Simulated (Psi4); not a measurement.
C$_{3}$H$_{12}$AsGa, singlet, at a GFN2-xTB geometry (such geometries of metal compounds can be far from the true shape).

Here is a job for Psi4.
```
memory 2 GB

molecule mol {
0 1
Ga   -0.737832    0.541728    0.708226
C    -0.087444    2.381781    0.103080
H     1.005694    2.391584    0.023989
H    -0.365769    3.172875    0.805631
H    -0.495896    2.653194   -0.875497
C    -0.056010   -0.263110    2.455076
H     0.867315    0.223184    2.784672
H     0.152751   -1.331227    2.331132
H    -0.782944   -0.168254    3.267217
C    -2.242385   -0.390442   -0.316441
H    -3.221025    0.054985   -0.114181
H    -2.307096   -1.450426   -0.049639
H    -2.077163   -0.325890   -1.398107
As    1.228048   -0.875684   -1.103145
H     0.815372   -0.117155   -2.319696
H     0.570322   -2.097661   -1.655760
H     2.500694   -1.270582   -1.801272
}

set {
  basis sto-3g
  reference rks
}

energy('pbe0')
print_variables()
```

Problem. What does this run give for the dipole moment, nuclear repulsion energy, number of basis functions, total energy?

Solution. 
```json
{
 "dipole_moment": "2.91 D",
 "nuclear_repulsion_energy": "624.2172 Eh",
 "number_of_basis_functions": "63",
 "total_energy": "-4232.3656 Eh"
}
```

Problem. Roughly what does it cost on one core?

Solution. very roughly 17 core-seconds.
